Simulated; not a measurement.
Compare A (`CN([SiH3])[SiH2]O`) with its isomer B (`C[SiH2]N[SiH2]O`).

Calculated with an electronic-structure code (gas phase, PBE0-D4/def2-TZVP geometries, no zero-point term in ΔE). CCSD(T)/CBS is the MP2 limit (def2-TZVPP, def2-QZVPP) plus CCSD(T) − MP2 in def2-TZVPP, frozen cores. Functionals use def2-TZVPP. B3LYP here is the variant with VWN-RPA as its local correlation; programs differ in this. One conformer a species, not always the lowest.

A:

```xyz
14

C    -0.647   -1.043   -0.975
N    -0.043    0.086   -0.272
Si    1.439    0.686   -0.932
Si   -0.708    0.600    1.227
O    -0.188   -0.211    2.564
H    -1.677   -1.199   -0.639
H    -0.096   -1.977   -0.815
H    -0.684   -0.859   -2.054
H     1.225    1.116   -2.342
H     1.893    1.830   -0.105
H     2.496   -0.365   -0.951
H    -0.295    1.998    1.465
H    -2.182    0.427    1.105
H    -0.531   -1.091    2.722
```

B:

```xyz
14

C    -0.315    0.293   -2.304
Si    0.833    0.397   -0.836
N     0.358   -0.677    0.436
Si    0.024   -0.336    2.086
O    -1.562   -0.504    2.501
H     0.014    0.972   -3.096
H    -1.337    0.560   -2.026
H    -0.329   -0.718   -2.720
H     2.215    0.094   -1.305
H     0.818    1.765   -0.253
H     0.282   -1.652    0.175
H     0.702   -1.309    2.973
H     0.492    1.055    2.313
H    -2.195    0.060    2.054
```

(1) Which is lower in electronic energy at CCSD(T)/CBS, and by how much? (Estimate.)

(2) Give E(B) − E(A) in kcal/mol with B3LYP, PBE-D4, r2SCAN-D4, ωB97M-V, B3LYP-D4, B2PLYP, HF/def2-TZVPP. (Estimate.)

Largest T1 diagnostic: 0.011.

Results:

(1) The program gave: B, by 21.6 kcal/mol.

(2) The calculation gave: B3LYP -21.6, PBE-D4 -20.7, r2SCAN-D4 -22.3, ωB97M-V -21.7, B3LYP-D4 -20.5, B2PLYP -21.5, HF/def2-TZVPP -21.4. None reverses the order clearly.

The D4 term adds +1.1 kcal/mol with B3LYP and +0.6 kcal/mol with PBE0; it sums over pairs of atoms, weighted by their polarisabilities, and B3LYP, whose exchange is more repulsive, gets the larger term.

Wall-clock times of runs on species here (14 atoms): PBE-D4/def2-TZVPP single point (2 runs), 3.6 to 7 s each on 2 to 4 threads, plus one NVIDIA H100 GPU for one of the runs; CCSD(T)/def2-TZVPP single point (2 runs), 11 s to 16 min each on 2 to 4 threads, plus one NVIDIA H100 GPU for one of the runs. They ran on AMD EPYC 7R13 or Arm Neoverse V2. The hosts and some GPUs were shared, so the times are rough. The program was a development build.
